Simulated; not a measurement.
Species: the strontium ion Sr23+. Configuration: [Ne] 3s2 3p2.5 3d0.5 (fractional occupations, a model configuration).

All-electron calculation, scalar-relativistic Kohn-Sham, revPBE, spin-polarised, spherical densities, point nucleus; open shells are filled with parallel spins first (spin-orbit coupling, left out, can overturn this in heavy ions). Program: a radial shooting solver on a logarithmic mesh with Libxc functionals.

Energy parts (hartree):
part                       energy
total                 -2839.82958
kinetic                2921.05695
electron-nucleus      -6226.34244
Hartree                 538.64378
exchange-correlation    -73.18787

Orbitals (lengths in bohr, moments of r in powers of bohr; r(90%) holds 90 % of the orbital's charge):
orbital  occ.  eigenvalue (hartree)  r(90%)      <r>       <r^4>
1s up       1             -623.5215  0.0701  0.03915  0.00001101
1s down     1             -623.3936  0.0701  0.03915  0.00001101
2s up       1             -115.7995   0.263   0.1705    0.001992
2s down     1             -115.6539   0.262   0.1703    0.001977
2p up       3             -107.2754   0.241   0.1484    0.001414
2p down     3             -107.0961   0.241   0.1483    0.001405
3s up       1             -42.35941   0.620   0.4276     0.06318
3s down     1             -41.76905   0.624   0.4292     0.06437
3p up     2.5             -39.61380   0.617   0.4172     0.06095
3p down     0             -39.02291   0.620   0.4188     0.06221
3d up     0.5             -35.77641   0.573   0.3753     0.04424
3d down     0             -35.25381   0.575   0.3751     0.04471

The highest occupied level is 3d up at -973.53 eV. The configuration is held as typed, so some empty levels lie below it. The density falls to 0.001 e/bohr^3 at r = 1.13 bohr. Summed over all electrons, <r^2> = 1.233 bohr^2, which gives a Langevin (diamagnetic) susceptibility term of -0.976 x 10^-6 cm^3/mol.

Time and hardware: the calculation behind this took 0.12 s of wall time on one thread (processor not recorded).
